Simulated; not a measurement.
The same path of AlCl2H2N + H2 (8 atoms, charge 0, multiplicity 1) was run twice with different band settings. Lost on the way: H7–H8. Made: Al1–H7, N2–H8.

Computed with RKS PBE-D4/6-31G*.

Relaxed end points:

```xyz
8
Properties=species:S:1:pos:R:3
Al -0.011 -0.187 0.354
N 0.052 -0.489 2.098
H -0.749 -0.769 2.660
H 0.905 -0.453 2.654
Cl 1.751 0.285 -0.700
Cl -1.828 -0.403 -0.690
H -0.573 2.609 0.349
H -0.513 2.406 1.072
```

```xyz
8
Properties=species:S:1:pos:R:3
Al -0.174 0.636 -0.031
N -0.102 0.290 1.997
H -0.803 -0.416 2.258
H 0.825 -0.076 2.257
Cl 1.805 -0.043 -0.539
Cl -1.768 -0.722 -0.532
H -0.471 2.195 -0.168
H -0.278 1.136 2.554
```

Common settings: movable images 5; climbing image yes; spring 5.0 eV/Å²; optimiser quadratic models (default); force threshold 0.05 eV/Å; iteration limit 60; end points relaxed.

| run | start path |
| --- | --- |
| 1 | through a guess of the saddle point |
| 2 | straight line |

Task: What does each run give, and how far can it be trusted?

Result: Run 1: converged after 8 iterations, highest image 0.612 eV above the first end. A vibrational analysis at the climbing image gives one clearly imaginary mode, 1075i cm⁻¹: a first-order saddle point.
Run 2: converged after 10 iterations, highest image 0.612 eV above the first end. Another band between the same ends (5 images) ends at a top of the same energy, where a vibrational analysis finds 1 clearly imaginary mode.
The orbitals stay closed-shell, which can raise the energy where a bond breaks towards radicals; this wasn't checked here.

Wall-clock times: PBE-D4/6-31G* relaxation (2 runs, 8 atoms), 31 s each; PBE-D4/6-31G* vibrational analysis, 89 s; PBE-D4/6-31G* path search (2 runs, 8 atoms), 2.2 to 2.6 min each. They ran on one thread of Arm Neoverse V1. Launch command: `dft run input.yaml --threads 1 --pin off --max-ram 2048MiB --backend cpu --events-out ev --progress --plain --runs-dir out`. This isn't a like-for-like benchmark. The hosts were shared, and the program was a development build.
